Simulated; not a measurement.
PBE against PBE0 for [YCl3]+, multiplicity 2. Each level is taken at its own relaxed geometries (where no basis is named, def2-TZVP with def2 ECPs; DFT functionals carry a dispersion term only where D3 is named).

The structure compared is the lowest at PBE0 among those that both levels reach and that pass the checks made (modes over 15 cm⁻¹, clear bonding, no singlet with degenerate open orbitals and, where defined, T1 under 0.022 for singlets or 0.03 for open shells and <S²> within 0.1 of the pure value). Its geometry at PBE0:

```xyz
4

Y      0.0560     0.4452     0.7507
Cl     1.6301    -0.1937    -1.0890
Cl    -1.0038    -1.3772     1.7787
Cl    -0.7521     0.9195    -1.5715
```
Charge +1, spin multiplicity 2.

```json
[
 {"quantity": "shortest Cl–Y bond (Å)", "PBE": "2.355", "PBE0": "2.345", "PBE − PBE0": "+0.010"},
 {"quantity": "longest Cl–Y bond (Å)", "PBE": "2.512", "PBE0": "2.504", "PBE − PBE0": "+0.007"},
 {"quantity": "highest mode (cm⁻¹)", "PBE": "410", "PBE0": "426", "PBE − PBE0": "-17"},
 {"quantity": "harmonic zero-point energy (kcal/mol)", "PBE": "1.85", "PBE0": "1.93", "PBE − PBE0": "-0.08"}
]
```

The ab initio and DFT runs are unrestricted. Only some starts were tried; other isomers or loose complexes may lie lower. Modes are matched by rank, not by symmetry. 

PBE0 is itself an approximate functional, so these are differences between two approximations. Differences are taken before rounding.
Like structures have the same bonds, angles within 12° and torsions within 30°; open shells and d-metal species must also agree within 0.045 Å and 12 % in the top mode, and such a diatomic may not be both longer by over 0.015 Å and stiffer by over 3 % at one level, to screen out the grossest mismatches of electronic state.
Spin–orbit coupling is left out, which matters for heavy atoms. The multiplicity was held at 2; other spin states were not compared, and one may lie lower.
Bonds are judged by distance (1.2 times the sum of covalent radii, 1.32 for bridging hydrogen, 1.5 where pieces are held stiffly; atoms across a flat four-ring of two O, N, S or halogen bridges, and doubly bridged s-block atoms, are not joined).
